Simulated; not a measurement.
Rg, configuration [Hg] 5f14 6p5.5 6d10 7s1 7p0.5 (fractional occupations, a model configuration). Calculated with a radial shooting solver on a logarithmic mesh with Libxc functionals: Dirac Kohn-Sham, OLYP, spin-unpolarised, spherical densities, point nucleus; open shells are shared between the two j in proportion to 2j + 1.

Normalised radial functions P(r) = r R(r) (large component), r in bohr:

```
   r/bohr * 7p3/2 (the largest magnitude, 0.422, reaches the edge; | marks zero)
0.0007524                             *
0.0008901                             *
 0.001061                             *
 0.001256                             *
 0.001485                             *
 0.001771                             *
 0.002095                             *
 0.002478                             *
 0.002932                             *
 0.003496                             *
 0.004135                             *
 0.004892                             *
 0.005833                             |*
   0.0069                             |*
 0.008162                             |*
 0.009733                             |*
  0.01151                             | *
  0.01362                             | *
  0.01624                             | *
  0.01921                             | *
  0.02273                             | *
   0.0271                             | *
  0.03206                             | *
  0.03792                             | *
  0.04522                             |*
  0.05349                            *|
  0.06328                           * |
  0.07546                          *  |
  0.08926                          *  |
   0.1056                          *  |
   0.1249                            *|
   0.1489                             |*
   0.1762                             |  *
   0.2084                             |    *
   0.2485                             |   *
    0.294                             |*
   0.3478                          *  |
   0.4147                       *     |
   0.4906                       *     |
   0.5803                          *  |
    0.692                             |  *
   0.8186                             |       *
   0.9683                             |         *
    1.155                             |        *
    1.366                             |   *
    1.616                           * |
    1.927                   *         |
    2.279            *                |
    2.696       *                     |
    3.215    *                        |
    3.803  *                          |
    4.499  *                          |
    5.322   *                         |
    6.346      *                      |
    7.507          *                  |
     8.88              *              |
    10.59                  *          |
    12.53                      *      |
    14.82                         *   |
    17.67                           * |
     20.9                            *|
```

7p3/2: eigenvalue -1.119 eV, 5 radial nodes at r = 0.0491, 0.136, 0.302, 0.638, 1.53 bohr, <r> = 5.79 bohr, 90 % of the charge inside 9.46 bohr.

Time and hardware: the run behind this took 0.3 s (wall time) on one thread (processor not recorded).
